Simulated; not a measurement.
Bonds to the group Y in Y-Te(OH). Gas-phase values, no solvent. Each species was relaxed from one start; no search for lower structures was made at this level. In the def2 sets, heavy atoms carry core potentials. Strings in code marks are SMILES.

Method: B3LYP-D3(BJ)/def2-TZVP // B3LYP-D3(BJ)/def2-SVP run with an electronic-structure code. B3LYP has the VWN-RPA correlation part, as in Gaussian.

| species | hole reorganisation energy (four-point) (eV) | HOMO (eV) | vertical ionisation energy (Delta-SCF) (eV) |
|---|---|---|---|
| group removed as a radical (`O[Te]`) | – | – | – |
| Y = methyl (`C[Te]O` (C–Te–O–H torsion 91°)) | 0.558 | -5.83 | 8.30 |
| Y = ethyl (`C(C)[Te]O` (C–C–Te–O torsion 48°, C–Te–O–H torsion 90°)) | 0.636 | -5.81 | 8.19 |
| Y = isopropyl (`CC(C)[Te]O` (C–C–Te–O torsion -42°, C–Te–O–H torsion 94°)) | 0.581 | -5.77 | 8.08 |
| Y = n-butyl (`CCCC[Te]O`) | 0.558 | -5.78 | 8.08 |
| Y = tert-butyl (`CC(C)(C)[Te]O` (C–C–Te–O torsion 58°, C–Te–O–H torsion 94°)) | 0.612 | -5.74 | 7.98 |
| Y = vinyl (`[Te](O)C=C` (C–C–Te–O torsion -3°, C–Te–O–H torsion -87°)) | 0.451 | -5.84 | 8.09 |
| Y = benzyl | 0.666 | -5.82 | 7.86 |
| Y = phenyl (`O[Te]c1ccccc1` (H–O–Te–C torsion 87°, O–Te–C–C torsion 9°)) | 0.447 | -5.77 | 7.74 |
| Y = trifluoromethyl (`O[Te]C(F)(F)F` (H–O–Te–C torsion 85°)) | 0.810 | -6.69 | 9.19 |
| Y = 2,2,2-trifluoroethyl (`O[Te]CC(F)(F)F` (H–O–Te–C torsion -81°, O–Te–C–C torsion 80°)) | 0.703 | -6.33 | 8.75 |
| Y = but-3-enyl (`C=CCC[Te]O`) | 0.551 | -5.86 | 8.13 |
